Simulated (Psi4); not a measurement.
Someone meant to run MP2/STO-3G (Psi4 1.11) on ethylmethylamine (C3H9N), singlet, at a GFN2-xTB geometry.

Input for Psi4:
```
memory 2 GB

molecule {
0 1
  C    -1.87400516   -0.07441474    0.25926631
  C    -0.47967426   -0.52314354   -0.15357921
  N     0.48496756    0.53256834    0.09166092
  C     1.83881192    0.15577176   -0.25160561
  H    -2.12917341    0.85017624   -0.25108071
  H    -2.60684655   -0.83489174    0.00244945
  H    -1.91726736    0.10044473    1.33251953
  H    -0.21866346   -1.45961765    0.37470674
  H    -0.46266346   -0.73524512   -1.22757567
  H     0.44326878    0.80309834    1.07075897
  H     2.50814061    0.98145236   -0.01688696
  H     1.88584461   -0.03606901   -1.32424885
  H     2.19179223   -0.74660748    0.27324197
}

set basis sto-3g
set maxiter 4

energy('mp2')
print_variables()
```

It wrote (shortened):

```
   -------------------------
    Total      29      29
   -------------------------

  ==> Iterations <==

                           Total Energy        Delta E     RMS |[F,P]|

   @DF-RHF iter SAD:  -167.60483900498338   -1.67605e+02   0.00000e+00
   @DF-RHF iter   1:  -171.16617209724936   -3.56133e+00   6.66001e-03 ADIIS/DIIS
   @DF-RHF iter   2:  -171.19045099215003   -2.42789e-02   1.63938e-03 ADIIS/DIIS
   @DF-RHF iter   3:  -171.19191988208735   -1.46889e-03   3.62307e-04 ADIIS/DIIS
   @DF-RHF iter   4:  -171.19202307135205   -1.03189e-04   2.64991e-05 DIIS

PsiException: Could not converge SCF iterations in 4 iterations.

  Failed to converge.

Traceback (most recent call last):
  File "psi4", line 375, in <module>
  File "<string>", line 34, in <module>
  File "site-packages/psi4/driver/driver.py", line 533, in energy
  File "site-packages/psi4/driver/procrouting/proc.py", line 167, in select_mp2
  File "site-packages/psi4/driver/procrouting/proc.py", line 4366, in run_dfmp2
  File "site-packages/psi4/driver/procrouting/proc.py", line 2047, in scf_helper
  File "site-packages/psi4/driver/procrouting/scf_proc/scf_iterator.py", line 93, in scf_compute_energy
  File "site-packages/psi4/driver/procrouting/scf_proc/scf_iterator.py", line 86, in scf_compute_energy
  File "site-packages/psi4/driver/procrouting/scf_proc/scf_iterator.py", line 609, in scf_iterate

psi4.driver.p4util.exceptions.SCFConvergenceError: Could not converge SCF iterations in 4 iterations.

Printing out the relevant lines from the Psithon --> Python processed input file:
      H     2.19179223   -0.74660748    0.27324197
    """)
    core.IO.set_default_namespace("")
    core.set_global_option("BASIS", "sto-3g")
    core.set_global_option("MAXITER", 4)
--> energy('mp2')
    print_variables()

!-----------------------------------------------------!
!                                                     !
!  Could not converge SCF iterations in 4 iterations. !
!                                                     !
!-----------------------------------------------------!
```

**Question.** Find the mistake and give the fix.

**Answer.** maxiter is too small. The run doesn't converge: `Could not converge SCF iterations in 4 iterations.`. Mend: leave the default.
```diff
 set basis sto-3g
-set maxiter 4
```
In the mended run the SCF converges in 10 iterations to -171.19202 Eh, and the MP2 total energy is -171.39268 Eh.
